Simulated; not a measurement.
Reactions of `C[S][Ge][Cl]`.

Computed with an electronic-structure code on PBE0-D4/def2-TZVP structures; ΔE is electronic, products minus reactants. CCSD(T)/CBS is the MP2 limit (def2-TZVPP, def2-QZVPP) plus CCSD(T) − MP2 in def2-TZVPP, frozen cores. This one scheme is used for every species. DFT in def2-TZVPP. def2 core potentials past Kr. For Br, Cd, Ge, Nb outer-core shells are correlated without core-valence functions, which leaves a few kJ/mol of doubt a bond. Scalar relativity is left out up to krypton. One conformer a species, not always the lowest.

```json
{"reaction": "`C[S][Ge][Cl]` + `[CH3][Nb](=[NH])([NH2])[F]` → `C[N]=[Nb]([CH3])([NH2])[F]` + `[SH][Ge][Cl]`", "HF/CBS(def2) (kJ/mol)": "-4", "PBE0-D4 (kJ/mol)": "2"}
{"reaction": "`C[S][Ge][Cl]` + H–F → `[F][Ge][Cl]` + CH₃SH", "HF/CBS(def2) (kJ/mol)": "-44", "PBE0-D4 (kJ/mol)": "-5"}
{"reaction": "`C[S][Ge][Cl]` + `N[Si]N` → `C[S][Ge][NH2]` + `N[Si]Cl`", "HF/CBS(def2) (kJ/mol)": "17", "PBE0-D4 (kJ/mol)": "18"}
{"reaction": "`C[S][Ge][Cl]` + `C[SiH2][GeH3]` → `[CH3][Ge][Cl]` + `CS[SiH2][GeH3]`", "HF/CBS(def2) (kJ/mol)": "49", "PBE0-D4 (kJ/mol)": "63"}
{"reaction": "`C[S][Ge][Cl]` + `COCC=N` → `C[O][Ge][S]C` + `N=CCCl`", "HF/CBS(def2) (kJ/mol)": "40", "PBE0-D4 (kJ/mol)": "33"}
{"reaction": "`C[S][Ge][Cl]` + `C=COC` → `C[S][GeH]` + `CO/C=C/Cl`", "HF/CBS(def2) (kJ/mol)": "196", "PBE0-D4 (kJ/mol)": "196"}
{"reaction": "`C[S][Ge][Cl]` + `OC(F)F` → `COC(F)F` + `[SH][Ge][Cl]`", "HF/CBS(def2) (kJ/mol)": "26", "PBE0-D4 (kJ/mol)": "47"}
{"reaction": "`C[S][Ge][Cl]` + `OB(F)Br` → `C[S][Ge][OH]` + `FB(Cl)Br`", "HF/CBS(def2) (kJ/mol)": "111", "PBE0-D4 (kJ/mol)": "104"}
{"reaction": "`C[S][Ge][Cl]` + `C[S][Cd][F]` → `C[S][Ge][S]C` + `[F][Cd][Cl]`", "HF/CBS(def2) (kJ/mol)": "-22", "PBE0-D4 (kJ/mol)": "-13"}
{"reaction": "`C[S][Ge][Cl]` + NH₃ → `[NH2][Ge][Cl]` + CH₃SH", "HF/CBS(def2) (kJ/mol)": "8", "PBE0-D4 (kJ/mol)": "34"}
```

Question: Give the CCSD(T)/CBS values in the same order. (Estimate.)

Answer: The calculation gave: 4, -8, 14, 57, 26, 198, 46, 99, -18, 28 kJ/mol.

Largest T1 diagnostic: 0.020, for `[CH3][Nb](=[NH])([NH2])[F]`.

Wall-clock times of runs on species here (2 to 14 atoms): PBE0-D4/def2-TZVPP single point (29 runs), 0.15 to 20 s each on 2 to 4 threads, plus one NVIDIA H100 GPU for 2 of the runs; PBE0-D4/def2-TZVP vibrational analysis (25 runs), 1.2 s to 3.1 min each on 2 to 4 threads, plus one NVIDIA H100 GPU for 3 of the runs. They ran on various AMD EPYC, Arm Neoverse and Intel Xeon processors (where recorded). Some hosts and some GPUs were shared with other jobs. The program was a development build.
